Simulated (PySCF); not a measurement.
H8N2Si2 (SMILES N[SiH2][SiH2]N), singlet, at the geometry of the source list.

Here is a job for PySCF.
```python
from pyscf import gto, scf, dft
from pyscf.prop import polarizability

mol = gto.M(
    atom='''
Si    1.120500   -0.476300   -0.603700
N     1.683200    0.902700    0.281100
Si   -1.058200   -0.873400    0.047500
N    -1.989400    0.483400    0.587700
H     2.083700   -1.512700   -0.218100
H     1.283000   -0.308700   -2.065700
H     1.196400    1.779800    0.174000
H     2.672800    1.080500    0.325500
H    -1.874700   -1.398500   -1.051700
H    -1.148400   -1.800800    1.181500
H    -2.273100    1.174000   -0.089500
H    -1.695800    0.950100    1.431400
''',
    basis='6-31g*',
    charge=0,
    spin=0,
    verbose=4,
)

mf = dft.RKS(mol)
mf.xc = 'pbe0'
mf.kernel()
alpha = mf.Polarizability().polarizability()[2, 2]
print('alpha_zz =', alpha)
```

Problem. What is the computed HOMO energy (PBE0/6-31G*, polarisability in PySCF)?

Solution. -6.56 eV

Problem. Estimate the nuclear repulsion energy that PBE0/6-31G*, polarisability returns for this input.

Solution. 224.5067 Eh

Problem. Predict the dipole moment from PBE0/6-31G*, polarisability.

Solution. 2.48 D

Problem. What is the computed total energy (PBE0/6-31G*, polarisability)?

Solution. -692.9044 Eh

Problem. Predict the HOMO-LUMO gap from PBE0/6-31G*, polarisability.

Solution. 6.37 eV

Problem. What is the computed polarisability along z (PBE0/6-31G*, polarisability)?

Solution. 52.9 bohr³
